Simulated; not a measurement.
## Molecular dynamics of C2H8OSi2

input.yaml

```yaml
crystal:
  periodic: [false, false, false]
  atoms:
    - { symbol: C, position_ang: [-1.949971, -0.80936, 0.056887] }
    - { symbol: O, position_ang: [-0.876359, -0.398454, 0.951868] }
    - { symbol: C, position_ang: [-0.010841, 0.504391, 0.213324] }
    - { symbol: Si, position_ang: [1.307124, -0.103299, -1.030325] }
    - { symbol: Si, position_ang: [1.731292, 0.836521, 0.884095] }
    - { symbol: H, position_ang: [-2.563473, 0.047805, -0.288597] }
    - { symbol: H, position_ang: [-1.570377, -1.336273, -0.842915] }
    - { symbol: H, position_ang: [-2.598459, -1.500674, 0.622377] }
    - { symbol: H, position_ang: [-0.542142, 1.413113, -0.123771] }
    - { symbol: H, position_ang: [1.38619, 0.586669, -2.29615] }
    - { symbol: H, position_ang: [1.461038, -1.530997, -1.163335] }
    - { symbol: H, position_ang: [2.093017, 2.22641, 1.028853] }
    - { symbol: H, position_ang: [2.153561, 0.029448, 2.002489] }
basis:
  gaussian: { orbitals: STO-3G }
hamiltonian:
  xc: pbe0
md:
  timestep: 3.0
  n_steps: 40
  ensemble: nvt_nose_hoover
  temperature: 100.0
  initial_velocities: maxwell_boltzmann
  seed: 40587
scf:
  lower_state_search: "off"
```

Run as:

```bash
$ dft run input.yaml --threads 1 --pin off --max-ram 2048MiB --backend cpu --events-out ev --progress --plain --runs-dir out
```

It starts from a relaxed structure.

Output, in part (one step line in 2, the closing report, with atoms numbered from 0):

```
md step     0: t =     0.00 fs  T =   100.0 K  F+E_penalty+E_count = -19757.70088356 eV  E_kin = 0.142186 eV  conserved = -19757.55869756 eV  (13 SCF iters)
md step     2: t =     6.00 fs  T =    37.6 K  F+E_penalty+E_count = -19757.46846966 eV  E_kin = 0.053422 eV  conserved = -19757.41510027 eV  (18 SCF iters)
md step     4: t =    12.00 fs  T =    58.6 K  F+E_penalty+E_count = -19757.58558387 eV  E_kin = 0.083316 eV  conserved = -19757.50264311 eV  (18 SCF iters)
md step     6: t =    18.00 fs  T =    57.3 K  F+E_penalty+E_count = -19757.58014204 eV  E_kin = 0.081461 eV  conserved = -19757.49954671 eV  (18 SCF iters)
md step     8: t =    24.00 fs  T =    40.4 K  F+E_penalty+E_count = -19757.46238646 eV  E_kin = 0.057473 eV  conserved = -19757.40668159 eV  (18 SCF iters)
md step    10: t =    30.00 fs  T =    58.6 K  F+E_penalty+E_count = -19757.61800049 eV  E_kin = 0.083376 eV  conserved = -19757.53765544 eV  (18 SCF iters)
md step    12: t =    36.00 fs  T =    35.4 K  F+E_penalty+E_count = -19757.52906282 eV  E_kin = 0.050399 eV  conserved = -19757.48277049 eV  (18 SCF iters)
md step    14: t =    42.00 fs  T =    58.8 K  F+E_penalty+E_count = -19757.61450334 eV  E_kin = 0.083616 eV  conserved = -19757.53678425 eV  (18 SCF iters)
md step    16: t =    48.00 fs  T =    59.2 K  F+E_penalty+E_count = -19757.51529184 eV  E_kin = 0.084171 eV  conserved = -19757.43920966 eV  (18 SCF iters)
md step    18: t =    54.00 fs  T =    56.9 K  F+E_penalty+E_count = -19757.57381830 eV  E_kin = 0.080895 eV  conserved = -19757.50365347 eV  (18 SCF iters)
md step    20: t =    60.00 fs  T =    54.8 K  F+E_penalty+E_count = -19757.57101145 eV  E_kin = 0.077884 eV  conserved = -19757.50598744 eV  (18 SCF iters)
md step    22: t =    66.00 fs  T =    48.7 K  F+E_penalty+E_count = -19757.49070819 eV  E_kin = 0.069175 eV  conserved = -19757.43700346 eV  (19 SCF iters)
md step    24: t =    72.00 fs  T =    62.6 K  F+E_penalty+E_count = -19757.61441770 eV  E_kin = 0.088975 eV  conserved = -19757.54417513 eV  (18 SCF iters)
md step    26: t =    78.00 fs  T =    66.6 K  F+E_penalty+E_count = -19757.56111243 eV  E_kin = 0.094720 eV  conserved = -19757.48884767 eV  (19 SCF iters)
md step    28: t =    84.00 fs  T =    66.3 K  F+E_penalty+E_count = -19757.60205265 eV  E_kin = 0.094303 eV  conserved = -19757.53403928 eV  (18 SCF iters)
md step    30: t =    90.00 fs  T =    66.7 K  F+E_penalty+E_count = -19757.44074501 eV  E_kin = 0.094817 eV  conserved = -19757.37680831 eV  (18 SCF iters)
md step    32: t =    96.00 fs  T =    70.8 K  F+E_penalty+E_count = -19757.55905631 eV  E_kin = 0.100609 eV  conserved = -19757.49422565 eV  (18 SCF iters)
md step    34: t =   102.00 fs  T =    57.9 K  F+E_penalty+E_count = -19757.52036460 eV  E_kin = 0.082363 eV  conserved = -19757.47729487 eV  (18 SCF iters)
md step    36: t =   108.00 fs  T =    41.4 K  F+E_penalty+E_count = -19757.44898512 eV  E_kin = 0.058901 eV  conserved = -19757.43269029 eV  (18 SCF iters)
md step    38: t =   114.00 fs  T =    69.5 K  F+E_penalty+E_count = -19757.57762517 eV  E_kin = 0.098848 eV  conserved = -19757.52511974 eV  (19 SCF iters)
md step    40: t =   120.00 fs  T =    79.1 K  F+E_penalty+E_count = -19757.53706189 eV  E_kin = 0.112533 eV  conserved = -19757.47504232 eV  (19 SCF iters)
Total energy: -19757.53708079 eV, -726.0760955792 hartree
Atom 0 at    -1.960005    -0.818168     0.078062 Å, force     0.865964     0.646927     1.125328 eV/Å
Atom 1 at    -0.873613    -0.380365     0.957972 Å, force    -0.242612    -0.706070     0.320279 eV/Å
Atom 2 at    -0.012353     0.486152     0.192956 Å, force    -0.145032     0.467719    -0.096584 eV/Å
Atom 3 at     1.324195    -0.094898    -1.042574 Å, force    -0.132163     0.221288    -0.490601 eV/Å
Atom 4 at     1.719983     0.829556     0.894909 Å, force    -0.287675     0.172828    -0.787251 eV/Å
Atom 5 at    -2.437291     0.046130    -0.337253 Å, force    -1.221030     1.183340    -0.389834 eV/Å
Atom 6 at    -1.622982    -1.368300    -0.769965 Å, force     0.838697    -1.242666    -1.323674 eV/Å
Atom 7 at    -2.657878    -1.433568     0.638978 Å, force    -0.412701    -0.199499     0.470397 eV/Å
Atom 8 at    -0.573653     1.383007    -0.168932 Å, force     0.410958    -0.249215     0.109189 eV/Å
Atom 9 at     1.267260     0.621825    -2.330133 Å, force     0.235019    -0.378608     0.655675 eV/Å
Atom 10 at     1.541447    -1.518979    -1.184062 Å, force    -0.091842     0.110972    -0.059310 eV/Å
Atom 11 at     2.122695     2.197976     1.038407 Å, force     0.021190     0.259439     0.108988 eV/Å
Atom 12 at     2.113205     0.002591     1.985400 Å, force     0.161225    -0.286453     0.357397 eV/Å
Dipole moment:     0.162442     0.069574    -0.236232 e Å
```

All steps were run. The conserved energy wandered by up to 14.0 meV per atom (net 6.4 meV per atom), which is poor conservation. The mean temperature of the second half is 37 % below the set value. A step of 3 fs is long for free X–H stretches (periods near 10 fs) and can bias their spread and the temperature. A run of 0.12 ps of so small a system gives no equilibrium averages. Limits of this set-up: minimal basis.

The same pairs are bonded in the first frame and the last. Pairs count as bonded within 1.25 times the sum of covalent radii (0.12 Å more for H–H).

Last frame:

```xyz
13
Properties=species:S:1:pos:R:3
C -1.960 -0.818 0.078
O -0.874 -0.380 0.958
C -0.012 0.486 0.193
Si 1.324 -0.095 -1.043
Si 1.720 0.830 0.895
H -2.437 0.046 -0.337
H -1.623 -1.368 -0.770
H -2.658 -1.434 0.639
H -0.574 1.383 -0.169
H 1.267 0.622 -2.330
H 1.541 -1.519 -1.184
H 2.123 2.198 1.038
H 2.113 0.003 1.985
```

Time of the run: 82 s on 1 thread of Intel(R) Xeon(R) Platinum 8488C (Sapphire Rapids), with other jobs on the host, peak memory 0.12 GiB.
